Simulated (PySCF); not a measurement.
These compounds are isomers of formula C₃H₁₁ClSi₃.

A. `[SiH3][C@@H]1CC[Si@H]1[SiH2]Cl`
B. `C=C(C)[SiH2][Si@H]([SiH3])Cl`
C. SMILES C[C@@H]1[SiH2]C[Si@H]1[SiH2]Cl
D. `C=C(C)[Si@@H](Cl)[SiH2][SiH3]`

Spectrum 1. ¹H NMR (300 MHz, computed): δ 5.35 (m, 1H), 5.30 (m, 1H), 4.99 (m, 1H), 4.88 (m, 1H), 4.70 (m, 1H), 1.33 (m, 3H), 1.16 (m, 1H), 0.62 (m, 1H), 0.49 (m, 1H). ¹³C{¹H} NMR (computed): δ 18.2 (CH3), 11.6 (CH), -9.2 (CH2).

Spectrum 2. ¹H NMR (300 MHz, computed): δ 6.25 (br s, 1H), 5.90 (br s, 1H), 5.65 (m, 1H), 3.60 (m, 3H), 3.52 (m, 1H), 3.35 (m, 1H), 2.00 (s, 3H). ¹³C{¹H} NMR (computed): δ 150.5 (C), 136.3 (CH2), 24.3 (CH3).

Spectrum 3. ¹H NMR (300 MHz, computed): δ 5.28 (m, 1H), 5.26 (m, 1H), 4.97 (m, 1H), 3.94 (d, 3H), 2.65 (m, 1H), 2.33 (m, 1H), 1.89 (m, 1H), 1.88 (m, 1H), 1.49 (m, 1H). ¹³C{¹H} NMR (computed): δ 28.7 (CH2), 11.0 (CH2), 5.2 (CH).

Spectrum 4. ¹H NMR (300 MHz, computed): δ 5.95 (br s, 1H), 5.89 (m, 1H), 5.02 (br s, 1H), 4.48 (m, 1H), 4.38 (m, 1H), 3.71 (d, 3H), 2.09 (s, 3H). ¹³C{¹H} NMR (computed): δ 151.6 (C), 137.0 (CH2), 29.6 (CH3).

[PySCF 2.14: shieldings: GIAO PBE0/pcSseg-1; geometry from GFN2-xTB; one computed conformer; no solvent; non-relativistic; one averaged value for each set of equivalent atoms]

Chemical shifts δ = σref − σ; ¹H (σ = 31.72 ppm) and ¹³C (σ = 186.93 ppm) vs TMS, all at this level. Where no couplings were computed, multiplicities follow the n + 1 count of equivalent neighbours, and m marks all less simple cases (inequivalent or close neighbours, rings, F or P nearby). Shifts are as computed. Against solution values, carbons near 30 ppm lie about +3 ppm off and those near 130 ppm about +5 ppm. Of 1309 compounds with measured shifts, 239 miss one by over three times the rms of a fit or turn the order of signals round; such compounds aren't used in these exercises.

Match each spectrum to its structure.

Results:

1–C, 2–D, 3–A, 4–B.

- Spectrum 1 (C): 3 ¹³C signals; δC 18.2 is a methyl carbon; δC 11.6 is an sp3 CH bonded to 2 Si.
- Spectrum 2 (D): 3 ¹³C signals; δC 150.5 is a fully substituted alkene carbon; δC 136.3 is a terminal =CH2 carbon.
- Spectrum 3 (A): 3 ¹³C signals; δC 28.7 is an sp3 CH2 in a ring; δC 11.0 is an sp3 CH2 bonded to Si.
- Spectrum 4 (B): 3 ¹³C signals; δC 151.6 is a fully substituted alkene carbon; δC 137.0 is a terminal =CH2 carbon.

Time and hardware: 4 timed runs behind this (PBE0/pcSseg-1 NMR shielding; inputs of 18 atoms) needed 38 to 85 s of wall time each, on one thread of Arm Neoverse N1 or Arm Neoverse V1. The hosts were shared with other jobs, which can slow a run.
